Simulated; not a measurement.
Al III, 11 electrons, occupied as [He] 2s2 2p5.5 3s1 3p0.5 (fractional occupations, a model configuration).

All-electron calculation, Dirac Kohn-Sham, Wu-Cohen GGA, spin-unpolarised, spherical densities, point nucleus; open shells fill j = l - 1/2 first. Program: a radial shooting solver on a logarithmic mesh with Libxc functionals.

Energy parts (eV):
total: -6534.619
kinetic: 6550.436
electron-nucleus: -15338.760
Hartree: 2726.015
exchange-correlation: -472.310

Orbitals (lengths in bohr, moments of r in powers of bohr; <r^-3> diverges for s and p1/2):
orbital,occ.,eigenvalue (eV),<r^-3>
1s1/2,2,-1544.578,-
2s1/2,2,-137.8374,-
2p1/2,2,-100.2155,-
2p3/2,3.5,-99.7505,37.31
3s1/2,1,-25.9240,-
3p1/2,0.5,-19.0375,-
3p3/2,0,-18.9991,3.107
3d3/2,0,-10.5471,0.1270
3d5/2,0,-10.5459,0.1268
4s1/2,0,-9.2700,-

The highest occupied level is 3p1/2 at -19.038 eV. The density falls to 0.001 e/bohr^3 at r = 3.57 bohr.

The calculation behind this took 0.11 s (wall time) on one thread (processor not recorded).
